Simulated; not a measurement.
`F[CH2][ZnH]` + `N=CO` → `O/C=[N]/[ZnH]` + `CF` at 400 K and 1 bar (ligand exchange at a Zn–C bond).

Program: an electronic-structure code. Geometries: PBE0-D4/def2-TZVP. ΔE: electronic, gas phase. CBS: MP2 limit from def2 TZ/QZ plus the TZ coupled-cluster correction, frozen cores. This one scheme is used for every species. Scalar relativity is left out up to krypton. One conformer a species, not always the lowest.

```csv
species,CCSD(T)/CBS energy (Eh),H − E (kJ/mol),S (J/(mol·K))
`F[CH2][ZnH]`,-1917.98456,112.6,308.0
`N=CO`,-169.71775,138.6,266.1
`O/C=[N]/[ZnH]`,-1948.09320,135.1,332.5
`CF`,-139.63461,117.5,234.3
```

H − E and S are ideal-gas, rigid-rotor, harmonic terms from PBE0-D4/def2-TZVP, for one conformer and one mirror image of each species. 1 Eh = 2625.50 kJ/mol, R = 8.31446 J/(mol·K).

**Question.** By hand: ΔE, ΔH, ΔS and ΔG.

**Answer.** ΔE = (-1948.09320) + (-139.63461) − (-1917.98456) − (-169.71775) = -0.02550 Eh = -67.0 kJ/mol. Δ(H − E) = 135.1 + 117.5 − 112.6 − 138.6 = 1.4, so ΔH = -65.6 kJ/mol. ΔS = 332.5 + 234.3 − 308.0 − 266.1 = -7.3 J/(mol·K). ΔG = -65.6 − 400 × (-7.3)/1000 = -62.7 kJ/mol.

**Question.** By hand: the equilibrium constant, and the temperature at which ΔG would vanish if ΔH and ΔS stayed fixed.

**Answer.** log₁₀ K = −ΔG/(RT ln 10) = 8.2. ΔG = 0 at ΔH/ΔS = 8986 K, far beyond where these terms or the molecules hold.

The number of gas molecules stays the same, so ΔS is small and ΔH decides. A doubt of 5 kJ/mol in ΔE shifts log₁₀ K by 0.7 here. Other conformers and mirror images would add mixing entropy, several J/(mol·K) or more a flexible species. These are equilibria of isolated gas molecules and say nothing of rates. Largest T1 diagnostic: 0.017 (customary marks: 0.02 for closed shells, 0.045 for open ones).

Wall-clock times of runs on species here (5 to 7 atoms): PBE0-D4/def2-TZVP relaxation (4 runs), 4.2 to 27 s each; PBE0-D4/def2-TZVP vibrational analysis (4 runs), 7.5 to 69 s each. They ran on 2 threads of various Arm Neoverse and Intel Xeon processors (where recorded). Some hosts were shared with other jobs. The program was a development build.
